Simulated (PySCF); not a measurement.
Isomers of C5H7NO. Theory: TDDFT CAM-B3LYP/def2-SVPD, vertical, gas phase, core orbitals frozen in the response in PySCF 2.14.0, density-fitted response routines. Geometries: GFN2-xTB; one conformer of each isolated species. Triplets are in the Tamm–Dancoff approximation. 'Strongest' means the level of largest summed f among the lowest 8 singlets; it needn't be the same kind of state in each.

Question: Rank by computed HOMO–LUMO gap, lowest first.
A. `C=CNC(=O)C=C`
B. `[H]/N=C\CC(=O)C=C`
C. `C#CC(=O)N(C)C`
D. `O=CN[C@H]1C=CC1`
E. `CCc1ncco1`
F. `CC(=O)NC1=CC1`

Answer: A (7.65 eV), B (7.89 eV), F (8.51 eV), C (8.83 eV), E (9.32 eV), D (9.61 eV).

```
           SMILES  gap (eV)  HOMO (eV)  strongest (eV)  LUMO (eV)  f (S1)      S1 mainly
     C=CNC(=O)C=C      7.65      -8.08            5.23      -0.43   0.000    H-1→L (94%)
[H]/N=C\CC(=O)C=C      7.89      -8.93            5.96      -1.04   0.003      H→L (62%)
    CC(=O)NC1=CC1      8.51      -7.73            5.59       0.79   0.001    H-1→L (87%)
    C#CC(=O)N(C)C      8.83      -8.62            5.98       0.20   0.000    H-1→L (96%)
        CCc1ncco1      9.32      -8.27            6.33       1.05   0.247      H→L (89%)
  O=CN[C@H]1C=CC1      9.61      -8.68            7.28       0.94   0.002  H-1→L+3 (23%)
```

H and L stand for HOMO and LUMO.

- `C=CNC(=O)C=C`: Löwdin shares by element: HOMO carbon 51% or more, nitrogen 25%, oxygen 9% (atoms not listed hold the other 16%); LUMO carbon 60% or more, oxygen 11% (atoms not listed hold the other 29%).
- `[H]/N=C\CC(=O)C=C`: Löwdin shares by element: HOMO nitrogen 31%, oxygen 30%, carbon 19% or more (atoms not listed hold the other 20%); LUMO carbon 60% or more, oxygen 18% (atoms not listed hold the other 22%).
- `CC(=O)NC1=CC1`: Löwdin shares by element: HOMO carbon 64% or more, nitrogen 15% (atoms not listed hold the other 21%); LUMO carbon 52% or more, oxygen 21% (atoms not listed hold the other 27%).
- `C#CC(=O)N(C)C`: Löwdin shares by element: HOMO nitrogen 43%, oxygen 24%, carbon 14% or more (atoms not listed hold the other 20%); LUMO carbon 63% or more, oxygen 16% (atoms not listed hold the other 20%).
- `CCc1ncco1`: Löwdin shares by element: HOMO carbon 69% or more, nitrogen 11% (atoms not listed hold the other 19%); LUMO carbon 30% or more, oxygen 16%, nitrogen 11% (atoms not listed hold the other 43%).
- `O=CN[C@H]1C=CC1`: Löwdin shares by element: HOMO carbon 29% or more, oxygen 22%, nitrogen 22% (atoms not listed hold the other 27%); LUMO carbon 57% or more, hydrogen 10% or more (atoms not listed hold the other 33%).

Run times: 6 timed runs behind this (TDDFT CAM-B3LYP/def2-SVPD; inputs of 14 atoms) needed 28 to 82 s of wall time each (median 35 s), on one thread of Arm Neoverse V1 or Intel Xeon at 2.5 GHz (where recorded). Some hosts were shared with other jobs.
